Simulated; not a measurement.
Task: Species: the berkelium ion Bk4+. Configuration: [Rn] 5f6 7s1 (not the ground configuration). All-electron calculation, Dirac Kohn-Sham, BLYP, spin-unpolarised, spherical densities, point nucleus; open shells are shared between the two j in proportion to 2j + 1. Program: a radial shooting solver on a logarithmic mesh with Libxc functionals. Some entries of the table are withheld. Estimate them.

orbital,occ.,eigenvalue (eV),<1/r> (bohr^-1),<r> (bohr)
1s1/2,2,-132074.5,136.2,0.01257
2s1/2,2,-25217.04,(1),0.05193
2p1/2,2,-24347.29,34.64,0.04175
2p3/2,4,-19343.78,24.24,0.05270
3s1/2,2,-6512.384,12.56,0.1356
3p1/2,2,-6119.159,12.44,0.1270
3p3/2,4,-4950.096,9.677,0.1467
3d3/2,4,-4344.945,9.581,0.1260
3d5/2,6,-4115.609,9.058,0.1317
4s1/2,2,(2),5.386,0.2933
4p1/2,2,-1570.166,5.266,0.2909
4p3/2,4,-1257.182,4.319,0.3288
4d3/2,4,-977.0370,4.144,0.3234
4d5/2,6,-920.6829,3.960,0.3344
4f5/2,6,-551.7366,(3),(4)
4f7/2,8,-536.3982,(5),(6)
5s1/2,2,-438.9546,2.431,0.6004
5p1/2,2,-366.5205,2.316,0.6205
5p3/2,4,-287.2792,1.959,0.6997
5d3/2,4,-181.8123,1.745,0.7679
5d5/2,6,-169.8921,1.674,0.7945
6s1/2,2,-102.7762,1.054,1.281
6p1/2,2,-80.1060,0.9514,1.402
6p3/2,4,-65.3453,0.8082,1.605
5f5/2,2.57143,-54.7809,1.221,1.071
5f7/2,3.42857,-52.9962,1.194,1.093
7s1/2,1,-35.1287,0.4658,2.765

Result: 
(1) 2s1/2 <1/r> (bohr^-1): 34.81
(2) 4s1/2 eigenvalue (eV): -1749.625
(3) 4f5/2 <1/r> (bohr^-1): 3.713
(4) 4f5/2 <r> (bohr): 0.3189
(5) 4f7/2 <1/r> (bohr^-1): 3.644
(6) 4f7/2 <r> (bohr): 0.3242

The calculation behind this took 0.32 s (wall time) on one thread (processor not recorded).
